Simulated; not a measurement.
No69+, configuration [Ar] 3d10 4s2 4p3 (the NIST ground configuration).

Method: non-relativistic Kohn-Sham, PBE, spin-polarised, spherical densities, point nucleus; open shells are filled with parallel spins first (spin-orbit coupling, left out, can overturn this in heavy ions); relativity is left out, which matters for an element this heavy; computed with a radial shooting solver on a logarithmic mesh with Libxc functionals.

Energy parts (eV):
total: -775537.29
kinetic: 775486.65
electron-nucleus: -1661380.96
Hartree: 119451.38
exchange-correlation: -9094.36

Orbitals (lengths in bohr, moments of r in powers of bohr):
orbital  occ.  eigenvalue (eV)      <r^2>
1s up       1        -128942.6  0.0002931
1s down     1        -128937.9  0.0002931
2s up       1        -26453.17   0.004445
2s down     1        -26450.75   0.004445
2p up       3        -25831.41   0.003253
2p down     3        -25827.36   0.003253
3s up       1        -9901.960    0.02526
3s down     1        -9897.554    0.02523
3p up       3        -9607.685    0.02283
3p down     3        -9602.753    0.02281
3d up       5        -9072.629    0.01698
3d down     5        -9068.313    0.01697
4s up       1        -5081.779    0.08980
4s down     1        -5059.592    0.08991
4p up       3        -4945.982    0.08681
4p down     0        -4924.006    0.08688

The highest occupied level is 4p up at -4946.0 eV. The density falls to 0.001 e/bohr^3 at r = 0.71 bohr. The electron density at the nucleus is 7.702e+05 e/bohr^3. Spin moment in Bohr magnetons: 3. The spin density at the nucleus is -13.04 e/bohr^3 (1s -14.89, 2s 1.50, 3s -2.49, 4s 2.84). For comparison, the ionisation energy in NIST's Atomic Spectra Database is 5110 eV (theoretical). In exact Kohn-Sham theory the highest level is minus the ionisation energy, but local and semilocal functionals leave it too shallow, through self-interaction and a potential that decays too fast; potentials with the right tail come closer. Summed over all electrons, <r^2> = 0.8263 bohr^2, which gives a Langevin (diamagnetic) susceptibility term of -0.654 x 10^-6 cm^3/mol. Virial ratio -V/T = 2.00007.

The calculation behind this took 0.11 s of wall time on one thread (processor not recorded).
